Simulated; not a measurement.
`F[C]1([InH2])C=N1` + `C[NH][GeH3]` → `C[N]([GeH3])[InH2]` + `FC1C=N1` at 400 K and 1 bar (ligand exchange at the In–C bond).

Computed with an electronic-structure code on PBE0-D4/def2-TZVP structures; ΔE is electronic, products minus reactants. CCSD(T)/CBS is the MP2 limit (def2-TZVPP, def2-QZVPP) plus CCSD(T) − MP2 in def2-TZVPP, frozen cores. Elements past krypton have def2 core potentials. For Ge, In outer-core shells are correlated without core-valence functions, which leaves a few kJ/mol of doubt a bond. Scalar relativity is left out up to krypton.

```tsv
species	CCSD(T)/CBS energy (Eh)	H − E (kJ/mol)	S (J/(mol·K))
`F[C]1([InH2])C=N1`	-422.08728	131.3	379.2
`C[NH][GeH3]`	-2173.06430	229.8	337.7
`C[N]([GeH3])[InH2]`	-2363.46641	244.5	421.6
`FC1C=N1`	-231.70883	117.9	281.9
```

H − E and S are ideal-gas, rigid-rotor, harmonic terms from PBE0-D4/def2-TZVP, for one conformer and one mirror image of each species. 1 Eh = 2625.50 kJ/mol, R = 8.31446 J/(mol·K).

By hand: ΔE, ΔH, ΔS and ΔG.

ΔE = (-2363.46641) + (-231.70883) − (-422.08728) − (-2173.06430) = -0.02366 Eh = -62.1 kJ/mol. Δ(H − E) = 244.5 + 117.9 − 131.3 − 229.8 = 1.3, so ΔH = -60.8 kJ/mol. ΔS = 421.6 + 281.9 − 379.2 − 337.7 = -13.4 J/(mol·K). ΔG = -60.8 − 400 × (-13.4)/1000 = -55.4 kJ/mol.

By hand: the equilibrium constant, and the temperature at which ΔG would vanish if ΔH and ΔS stayed fixed.

log₁₀ K = −ΔG/(RT ln 10) = 7.2. ΔG = 0 at ΔH/ΔS = 4537 K, far beyond where these terms or the molecules hold.

The number of gas molecules stays the same, so ΔS is small and ΔH decides. A doubt of 5 kJ/mol in ΔE shifts log₁₀ K by 0.7 here. Other conformers and mirror images would add mixing entropy, several J/(mol·K) or more a flexible species. These are equilibria of isolated gas molecules and say nothing of rates. Largest T1 diagnostic: 0.015 (customary marks: 0.02 for closed shells, 0.045 for open ones).

Wall-clock times of runs on species here (6 to 12 atoms): PBE0-D4/def2-TZVPP single point (4 runs), 1.4 to 4 s each on 2 to 4 threads, plus one NVIDIA H100 GPU for one of the runs; PBE0-D4/def2-TZVP vibrational analysis (4 runs), 44 s to 2.8 min each on 2 to 4 threads, plus one NVIDIA H100 GPU for one of the runs. They ran on various AMD EPYC and Arm Neoverse processors (where recorded). Some hosts and some GPUs were shared, so the times are rough. The program was a development build.
